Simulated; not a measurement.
Consider the substitution at a C–S bond: `CSSC` + `N[CH2][SnH3]` → `CN[CH2][SnH3]` + `CSS`.

Isolated molecules relaxed with PBE0-D4/def2-TZVP; ΔE leaves out vibrations. CCSD(T)/CBS adds triple-zeta CCSD(T) − MP2 to the extrapolated MP2 energy (def2 sets, frozen cores). Functionals use def2-TZVPP. Elements past krypton have def2 core potentials. For Sn outer-core shells are correlated without core-valence functions, which leaves a few kJ/mol of doubt a bond. One conformer a species, not always the lowest.

`CSSC`:

Cartesian coordinates in Å:
```
C 1.146 0.538 -1.375
S -0.657 0.487 -1.321
S -1.046 -1.136 -0.170
C -0.993 -0.479 1.510
H 1.567 0.729 -0.388
H 1.543 -0.392 -1.782
H 1.408 1.365 -2.039
H -1.258 -1.308 2.170
H 0.007 -0.128 1.767
H -1.718 0.325 1.629
```

`N[CH2][SnH3]`:

Cartesian coordinates in Å:
```
N -0.781 1.372 -0.250
C 0.349 0.510 -0.559
Sn 0.120 -1.366 0.482
H -0.791 1.627 0.729
H -0.739 2.234 -0.781
H 0.336 0.272 -1.625
H 1.339 0.929 -0.333
H -0.257 -1.025 2.117
H 1.569 -2.275 0.427
H -1.147 -2.279 -0.206
```

`CN[CH2][SnH3]`:

Cartesian coordinates in Å:
```
C 2.020 0.628 0.021
N 0.782 0.040 -0.444
C -0.275 0.088 0.542
Sn -2.048 -0.863 -0.227
H 2.759 0.620 -0.783
H 1.909 1.664 0.384
H 2.419 0.031 0.845
H 0.487 0.495 -1.298
H 0.035 -0.483 1.424
H -0.520 1.104 0.894
H -1.851 -2.557 -0.269
H -2.307 -0.289 -1.819
H -3.410 -0.477 0.732
```

`CSS`:

Z-matrix (Å, degrees):
```
C
S 1 1.802
H 1 1.089 2 110.8
H 1 1.090 2 111.1 3 123.0
H 1 1.093 2 106.0 3 -118.4
S 2 2.037 1 103.0 3 -56.7
H 6 1.349 2 99.3 1 -87.6
```

```
         level  ΔE (kcal/mol)
     r2SCAN-D4            6.9
 HF/def2-TZVPP            4.9
MP2/def2-QZVPP            7.2
  HF/CBS(def2)            4.9
```

**Question.** What does CCSD(T)/CBS give? (Estimate.)

**Answer.** The program gave: +6.5 kcal/mol. The listed levels differ from it by 0.4, -1.6, 0.7, -1.6 kcal/mol.

Largest T1 diagnostic among the species: 0.012.

In def2-TZVPP, CCSD(T) changes the Hartree–Fock value by +0.8 kcal/mol (the triples alone add +0.4 kcal/mol) and MP2 changes it by +1.8 kcal/mol.

CCSD(T)/CBS has its own doubt, a few kJ/mol and more with outer-core shells, so smaller differences from it don't rank the levels.

Wall-clock times of runs on species here (7 to 13 atoms): PBE0-D4/def2-TZVPP single point (4 runs), 2.2 to 9.5 s each on 2 to 4 threads; r2SCAN-D4/def2-TZVPP single point (4 runs), 4 to 15 s each on 2 to 4 threads; MP2/def2-QZVPP single point (4 runs), 11 to 77 s each on 2 to 4 threads; PBE0-D4/def2-TZVP relaxation (4 runs), 13 to 50 s each on 2 to 4 threads; PBE0-D4/def2-TZVP vibrational analysis (3 runs), 57 s to 9.3 min each on 2 threads; CCSD(T)/def2-TZVPP single point (4 runs), 23 s to 5.4 min each on 2 to 4 threads. They ran on Arm Neoverse V1 or Arm Neoverse V2 (where recorded). Some hosts were shared with other jobs. The program was a development build.
